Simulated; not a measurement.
## Reading a saddle point

A first-order saddle point of CH8SSi2, singlet, PBE0-D4/def2-TZVP, with one imaginary mode of 1088i cm⁻¹:

Si1  (-0.553, -0.352, -0.851)
Si2  (1.714, 0.247, 0.281)
S3  (-0.417, -2.328, -1.286)
H4  (0.821, -1.153, -0.483)
H5  (-0.352, 0.675, -1.911)
C6  (-1.661, 0.281, 0.497)
H7  (1.846, -0.276, 1.663)
H8  (1.376, 1.695, 0.311)
H9  (2.961, 0.034, -0.493)
H10  (-2.692, 0.149, 0.150)
H11  (-1.543, -0.309, 1.407)
H12  (-1.500, 1.339, 0.713)
(Å)

Basis: def2-TZVPP and def2-QZVPP; cores frozen in the correlated methods. Extrapolation: Hartree–Fock as exp(−7.88 √X), correlation as X^−2.97.

(1) Which contacts change along the imaginary mode, and what lies on either side? (A judgement: the text doesn't fix the answer.)

(2) Which side is lower, and how far does the saddle lie above each? (An estimate is asked for; the value comes from the calculation.)

The T1 diagnostic stays at or below 0.016.

Answers

(1) Computed: The step is CH₈SSi₂ ([CH3][SiH]([SiH3])[SH]) → CH₄SSi ([CH3][SiH][S]) + SiH₄, with the molecules in contact on both sides. Shortening one way: Si2–H4; lengthening the same way: Si1–Si2, S3–H4.
| pair | one side (Å) | saddle (Å) | other side (Å) |
| --- | --- | --- | --- |
| Si2–H4 | 3.52 | 1.83 | 1.50 |
| Si1–Si2 | 2.34 | 2.60 | 3.37 |
| S3–H4 | 1.34 | 1.89 | 3.29 |

(2) Computed: The side with Si1–Si2, S3–H4 short is lower by 100.0 kJ/mol; the saddle lies 211.3 kJ/mol above it and 111.3 kJ/mol above the other (CCSD(T) at an estimated basis limit (MP2 extrapolated from triple and quadruple zeta, plus CCSD(T) − MP2 in triple zeta); electronic energies).

Labels in which every atom is bracketed show which atoms are joined, not bond orders.

For scale, one of the runs: CCSD(T)/def2-TZVPP, 269 basis functions, launched by `dft run in.yaml --threads 4 --pin off --events-out ev --progress --plain --max-ram 9574MiB`. Time: 98 s of wall clock on 4 CPU threads of an Arm Neoverse V2; the host was shared. Peak host memory: 6.2 GiB.
